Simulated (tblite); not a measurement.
Q: Write Cartesian coordinates for `C1CCC([SiH]2C[SiH2]C2)C1` as optimised with GFN2-xTB.

A: 
```xyz
25
C7H16Si2 angstrom
C     -2.2948   -0.8356    1.1726
C     -2.8030    0.5316    0.6754
C     -1.6522    1.1319   -0.1461
C     -0.7836   -0.0641   -0.5344
Si     0.9587    0.4030   -1.1280
C      2.0528    1.2360    0.2126
Si     3.1532   -0.3273    0.3740
C      2.1923   -1.0687   -1.1098
C     -0.8282   -0.9105    0.7363
H     -2.8611   -1.6393    0.6997
H     -2.4027   -0.9440    2.2514
H     -3.0758    1.1836    1.5051
H     -3.6891    0.4041    0.0528
H     -2.0083    1.6830   -1.0153
H     -1.0732    1.8203    0.4716
H     -1.3022   -0.6160   -1.3252
H      0.8641    1.1401   -2.3986
H      2.5922    2.1041   -0.1569
H      1.5469    1.5526    1.1207
H      4.5840   -0.1100    0.1501
H      2.9549   -1.0573    1.6293
H      2.7872   -1.1374   -2.0161
H      1.7624   -2.0529   -0.9471
H     -0.1862   -0.4677    1.5000
H     -0.4991   -1.9354    0.5713
```

Orientation and origin are arbitrary. Atoms count from 1 in this order. Si5 (SiH silicon) has angles from 87.7° to 115.7°. The 4-membered ring Si5–C6–Si7–C8 has internal angles of 87.7° to 91.9° (sum 359°, against 360° for a flat polygon); it is slightly puckered (a soft mode that the optimisation may not have finished), 0.05 Å rms from its mean plane, widest ring torsion 6°. The C–Si distances run from 1.899 Å (C4–Si5, drawn single) to 1.920 Å (Si5–C6, drawn single), a spread of 0.021 Å. Si7 (SiH2 silicon) has angles from 87.9° to 115.4°.

Bonds between heavy atoms (Å): C1–C2 1.541, C2–C3 1.536, C3–C4 1.528, C4–Si5 1.899, Si5–C6 1.920, C6–Si7 1.919, Si7–C8 1.917, C4–C9 1.527, C1–C9 1.532, Si5–C8 1.920.

Computed geometry: GFN2-xTB, gas phase.

Point group: C1 (no symmetry element, even within 0.4 Å). Its GFN2-xTB frequencies are all real (lowest 36 cm⁻¹). The numbers are those of one conformer (C3–C4–Si5–C6 64°, C9–C1–C2–C3 5°, C1–C2–C3–C4 21°, C2–C3–C4–Si5 -164°, C4–Si5–C6–Si7 108°). 3 starts were optimised and ended at 0.00, 0.06 and 2.27 kcal/mol (GFN2-xTB); the lowest of these is shown.

Wall time of the runs with 25 atoms in the input: GFN2-xTB geometry optimisation, 1 s; GFN2-xTB harmonic vibrations run, 1.2 s. They ran on one thread of AMD EPYC 9R45. The times give a sense of scale, and aren't a controlled comparison. The hosts were shared with other jobs, which can slow a run.
